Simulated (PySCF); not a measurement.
**Telling isomers of C7H8ClFSi apart by NMR**

Isolated molecule, non-relativistic, a single conformation, averaged over atoms made equivalent by symmetry, fast rotation or ring inversion. NMR shieldings at PBE0/pcSseg-1/GIAO; structure optimised with GFN2-xTB; PySCF.

Scale: $^{1}$H (σref 31.72), $^{13}$C (σref 186.93) vs TMS (reference shieldings calculated alike). Splittings of carbon signals by F and P are missing where no couplings were computed. Where no couplings were computed, multiplicities follow the n + 1 count of equivalent neighbours, and m marks all less simple cases (inequivalent or close neighbours, rings, F or P nearby). Shifts are as computed. Against solution values, carbons near 30 ppm lie about +3 ppm off and those near 130 ppm about +5 ppm; carbons on Cl a further +6 ppm. Of 1309 compounds with measured shifts, 239 miss one by over three times the rms of a fit or turn the order of signals round; such compounds aren't used in these exercises. Carbons bonded to Cl come out too deshielded.

(1) Tabulate the signals of `C=C(Cl)C#C[Si@@H](F)/C=C\C`, `C/C=C\C1=C(F)[SiH2]C=C1Cl`, `C#C[Si@]1(F)CCC=C(Cl)C1`, `C=C(C)[Si@@H]1C=C(F)C(Cl)=C1`, `C#C[C@@]1(Cl)C([SiH2]F)=C[C@H]1C` and their relative energies.

(2) What is the quickest way to tell C/C=C\C1=C(F)[SiH2]C=C1Cl from C=C(C)[Si@@H]1C=C(F)C(Cl)=C1?

(3) What is the quickest way to tell C#C[Si@]1(F)CCC=C(Cl)C1 from C#C[C@@]1(Cl)C([SiH2]F)=C[C@H]1C?

(4) What is the quickest way to tell C=C(Cl)C#C[Si@@H](F)/C=C\C from C#C[C@@]1(Cl)C([SiH2]F)=C[C@H]1C?

Results:

(1) 
| SMILES | carbon types | δC | δH | E rel. (kcal/mol) |
| --- | --- | --- | --- | --- |
| C=C(Cl)C#C[Si@@H](F)/C=C\C | 3×C 2×CH 1×CH2 1×CH3 | 160.7, 132.6, 132.0, 128.0, 108.8, 102.6, 25.7 | 6.91 (m, 1H), 6.14 (m, 1H), 6.01 (m, 1H), 5.70 (m, 1H), 5.56 (m, 1H), 2.03 (d, 3H) | 27.8 |
| C/C=C\C1=C(F)[SiH2]C=C1Cl | 3×C 3×CH 1×CH3 | 178.8, 161.0, 142.8, 140.2, 128.1, 114.2, 20.4 | 6.34 (m, 1H), 6.28 (m, 1H), 5.53 (m, 1H), 4.69 (m, 2H), 1.85 (d, 3H) | 45.2 |
| C#C[Si@]1(F)CCC=C(Cl)C1 | 2×C 2×CH 3×CH2 | 144.4, 135.0, 103.8, 87.6, 27.2, 25.2, 13.2 | 6.16 (m, 1H), 2.55 (m, 1H), 2.42 (m, 1H), 2.09 (m, 1H), 2.03 (s, 1H), 1.98 (m, 1H), 1.14 (m, 1H), 1.02 (m, 1H) | 0.0 |
| C=C(C)[Si@@H]1C=C(F)C(Cl)=C1 | 3×C 2×CH 1×CH2 1×CH3 | 174.9, 152.7, 141.9, 136.7, 134.6, 104.4, 29.3 | 6.22 (br s, 1H), 6.19 (m, 1H), 5.62 (br s, 1H), 5.31 (m, 1H), 4.82 (m, 1H), 2.12 (s, 3H) | 39.5 |
| C#C[C@@]1(Cl)C([SiH2]F)=C[C@H]1C | 3×C 3×CH 1×CH3 | 168.7, 156.9, 87.0, 85.3, 65.1, 59.7, 18.3 | 7.30 (m, 1H), 5.45 (m, 1H), 5.43 (m, 1H), 3.30 (m, 1H), 2.38 (s, 1H), 1.36 (d, 3H) | 48.4 |

Energies are electronic energies at PBE0/pcSseg-1 on these geometries, without zero-point or thermal terms, each for the one conformer computed, which needn't be the lowest.

(2) Both give the same number of carbon signals, but DEPT or the intensities differ. The first has an alkene CH at 114.2 ppm, the second a terminal =CH2 carbon at 136.7 ppm. Their most deshielded carbons lie at 178.8 and 174.9 ppm.

(3) Both give the same number of carbon signals, but DEPT or the intensities differ. The first has an allylic sp3 CH2 bonded to Si at 27.2 ppm, the second a methyl carbon (CH3) at 18.3 ppm. Their most deshielded carbons lie at 144.4 and 168.7 ppm. In the proton spectra the most deshielded non-exchanging signals are 6.16 (m, 1H) and 7.30 (m, 1H).

(4) Both give the same number of carbon signals, but DEPT or the intensities differ. The first has a terminal =CH2 carbon at 132.0 ppm, the second an allylic sp3 CH at 59.7 ppm. Their most deshielded carbons lie at 160.7 and 168.7 ppm.

Cost: 5 timed runs behind this (PBE0/pcSseg-1 NMR shielding; inputs of 18 atoms) needed 86 s to 1.7 min of wall time each (median 95 s), on one thread of Arm Neoverse N1. The hosts were shared, so the times are rough.
